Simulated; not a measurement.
Gas-phase reaction 2 R1 → P1, each structure at its B3LYP-D3(BJ)/def2-SVP stationary point, reached from a drawn start (curvature not checked).
R1: O4Ru (SMILES [O]=[Ru](=[O])(=[O])=[O]), charge 0, multiplicity 1.
P1, O8Ru2 (SMILES [O]=[Ru](=[O])(=[O])=[O].[O]=[Ru](=[O])(=[O])=[O]) (charge 0, multiplicity 1):
```xyz
10

Ru    -2.118     0.000     0.000
O     -1.152     0.971     0.971
O     -1.152    -0.971    -0.971
O     -3.088     0.968    -0.968
O     -3.088    -0.968     0.968
Ru     2.118     0.000     0.000
O      3.088    -0.968    -0.968
O      3.088     0.968     0.968
O      1.152    -0.971     0.971
O      1.152     0.971    -0.971
```

P less R. No zero-point or thermal terms; no spin–orbit coupling. One arrangement of each flexible species, with no search for the lowest. P1 is a loosely bound pair of intact RuO4 molecules. No counterpoise correction, so basis-set superposition makes the pair look too strongly bound, most of all for CCSD(T) in the small def2-SVPD basis.

Correlated levels freeze the cores.

Run with an electronic-structure code. No computed number here is a measurement. Elements past Kr take the def2 small-core potentials, without spin–orbit coupling.

Total energies in hartree:

```tsv
structure	PBE/def2-TZVPPD	B3LYP/def2-TZVPPD	CCSD(T)/def2-SVPD
R1	-395.700376	-395.911128	-394.260009
P1	-791.400476	-791.820591	-788.531276
```

Task: Work out the reaction energy at each level in kcal/mol (1 hartree = 627.50947 kcal/mol), and say how far PBE/def2-TZVPPD lies from CCSD(T)/def2-SVPD.

Result: 
- PBE/def2-TZVPPD: (-791.400476) − 2 × (-395.700376) = 0.000276 hartree = 0.17 kcal/mol
- B3LYP/def2-TZVPPD: (-791.820591) − 2 × (-395.911128) = 0.001665 hartree = 1.04 kcal/mol
- CCSD(T)/def2-SVPD: (-788.531276) − 2 × (-394.260009) = -0.011258 hartree = -7.06 kcal/mol
PBE/def2-TZVPPD less CCSD(T)/def2-SVPD: 7.23 kcal/mol, and the two differ in sign. The gap mixes the dispersion that PBE without a correction lacks with the basis-set superposition error of CCSD(T)/def2-SVPD, which can be as large as the binding itself, so it doesn't measure the functional alone. CCSD(T)/def2-SVPD is the level counted from, the highest shown, and no exact or measured value.
